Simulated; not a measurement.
A geometry optimisation was started from the structure below. Al(Me)(OSiH3)2, start shape: pyramidal, angles summing to 284°.

```xyz
15

Al    -0.1892    -0.3289     1.4926
C     -1.0305    -1.7861     0.4412
H     -1.2852    -1.4600    -0.5672
H     -1.9402    -2.1408     0.9273
H     -0.3642    -2.6454     0.3585
O     -0.9019     0.9055     0.6019
Si    -1.6015     2.0568    -0.3072
H     -3.0089     2.1215     0.0930
H     -1.4580     1.6924    -1.7170
H     -0.8904     3.3015    -0.0018
O      1.2363    -0.3289     0.6018
Si     2.5870    -0.3457    -0.3046
H      2.8083    -1.7292    -0.7323
H      3.6753     0.1337     0.5537
H      2.3633     0.5538    -1.4401
```
Charge 0, spin multiplicity 1.

What does the optimisation end at, by PBE/def2-TZVP, restricted?

After 66 energy evaluations the energy has fallen by 59.2 kcal/mol and the intended bonds are there, in a shape that is trigonal planar. The end point (C1): very flat minimum (lowest mode 6i cm⁻¹; its symmetry is not resolved).

Final geometry:
```xyz
15

Al    -0.3789    -0.6810     0.1928
C     -1.3301    -2.3180     0.6332
H     -1.9709    -2.6322    -0.2050
H     -1.9931    -2.1657     1.4981
H     -0.6417    -3.1419     0.8645
O     -1.2417     0.7559    -0.0941
Si    -1.5675     2.3245    -0.4489
H     -2.4636     2.9033     0.6007
H     -2.2571     2.4125    -1.7745
H     -0.3118     3.1393    -0.5084
O      1.3177    -0.6572     0.0848
Si     2.8459    -0.1094    -0.1554
H      3.5582    -1.0085    -1.1168
H      3.5919    -0.1025     1.1423
H      2.8428     1.2811    -0.7134
```

Bonds are judged by distance (1.2 times the sum of covalent radii, 1.32 for bridging hydrogen, 1.5 where pieces are held stiffly; atoms across a flat four-ring of two O, N, S or halogen bridges, and doubly bridged s-block atoms, are not joined).
